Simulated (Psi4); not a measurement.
The Psi4 input:
```
memory 2 GB

molecule {
1 2
  P    -0.00000000   -0.00000000   -0.98493774
  P     0.00000000    0.00000000    0.98493774
}

set basis 6-31g**
set reference uhf
set freeze_core true
set mp2_type conv
set scf_type pk
set puream true
set d_convergence 1e-8

energy('mp2')
print_variables()
```

### Question
What does this run give for the nuclear repulsion energy, number of basis functions, total energy?

### Answer

```yaml
nuclear_repulsion_energy: 60.4428 Eh
number_of_basis_functions: 36
total_energy: -681.2552 Eh
```

These values belong to the state on which the SCF converged, which isn't shown to be the lowest.
